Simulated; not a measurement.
`OC[CH2][GeH3]` → `[CH2][GeH3]`• + `[CH2]O`•  (homolysis of the C–C bond)

Computed with an electronic-structure code on PBE0-D4/def2-TZVP structures; ΔE is electronic, products minus reactants. CBS: MP2 limit from def2 TZ/QZ plus the TZ coupled-cluster correction, frozen cores. Functionals use def2-TZVPP. B3LYP here is the variant with VWN-RPA as its local correlation; programs differ in this. Open shells (•) are unrestricted, without spin–orbit coupling. For Ge outer-core shells are correlated without core-valence functions, which leaves a few kJ/mol of doubt a bond. Scalar relativity is left out up to krypton. Each species was taken in one conformer, which may not be the lowest.

```tsv
level	ΔE (kJ/mol)	difference from CCSD(T)/CBS
PBE-D4	368.7	-15.7
PBE0-D4	367.1	-17.3
B3LYP-D4	354.7	-29.7
r2SCAN	341.5	-42.9
MP2/def2-TZVPP	397.3	12.9
SCS-MP2/def2-TZVPP	389.9	5.5
CCSD/def2-TZVPP	363.6	-20.8
CCSD(T)/def2-TZVPP	374.3	-10.1
MP2/def2-QZVPP	402.8	18.4
SCS-MP2/def2-QZVPP	395.9	11.5
CCSD(T)/CBS	384.4	0
```

Largest T1 diagnostic among the species: 0.016.

In def2-TZVPP, CCSD(T) changes the Hartree–Fock value by +124.7 kJ/mol (the triples alone add +10.7 kJ/mol) and MP2 changes it by +147.6 kJ/mol; breaking electron pairs costs correlation energy, which Hartree–Fock lacks. The D4 term adds +12.6 kJ/mol with B3LYP and +6.9 kJ/mol with PBE0; it sums over pairs of atoms, weighted by their polarisabilities, and B3LYP, whose exchange is more repulsive, gets the larger term.

CCSD(T)/CBS has its own doubt, a few kJ/mol and more with outer-core shells, so smaller differences from it don't rank the levels.

Wall-clock times of runs on species here (5 to 12 atoms): PBE-D4/def2-TZVPP single point (3 runs), 1.1 to 2.8 s each; B3LYP-D4/def2-TZVPP single point (3 runs), 1.2 to 5 s each; MP2/def2-QZVPP single point (3 runs), 3.6 to 30 s each; CCSD(T)/def2-TZVPP single point (3 runs), 10 s to 4.1 min each. They ran on 2 to 4 threads of Arm Neoverse V1 (where recorded). Some hosts were shared with other jobs. The program was a development build.
